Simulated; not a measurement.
No44+, configuration [Xe] 4f1 5d1 6s2 (not the ground configuration). Calculated with a radial shooting solver on a logarithmic mesh with Libxc functionals: scalar-relativistic Kohn-Sham, SCAN, spin-polarised, spherical densities, finite nucleus; open shells are filled with parallel spins first (spin-orbit coupling, left out, can overturn this in heavy ions); meta-GGA in the generalised Kohn-Sham scheme; Fermi nuclear charge, rms radius 5.9 fm (estimated from 0.836 A^(1/3) + 0.57 fm).

Unscreened Slater integrals over Kohn-Sham orbitals (eV). They are taken over the spin-up orbitals.

integral,value
"F0(6s,6s)",32.580
"F0(6s,5d)",37.008
"G2(6s,5d)",5.3869
"F0(6s,5p)",37.412
"G1(6s,5p)",4.1728
"F0(6s,5s)",38.138
"G0(6s,5s)",2.8495
"F0(5d,5d)",46.327
"F2(5d,5d)",24.160
"F4(5d,5d)",16.801
"F0(5d,5p)",47.242
"F2(5d,5p)",24.755
"G1(5d,5p)",31.448
"G3(5d,5p)",20.114
"F0(5d,5s)",48.851
"G2(5d,5s)",23.602
"F0(5p,5p)",48.275
"F2(5p,5p)",25.633
"F0(5p,5s)",50.036
"G1(5p,5s)",32.785
"F0(5s,5s)",52.139

Derived for the open shells (J is the average intra-shell exchange parameter used in DFT+U). 5d: Racah B = F2/49 - 5 F4/441 = 0.3026 eV, C = 35 F4/441 = 1.333 eV, C/B = 4.41, F4/F2 = 0.695, J = (F2 + F4)/14 = 2.926 eV.

The calculation behind this took 0.63 s of wall time on one thread (processor not recorded).
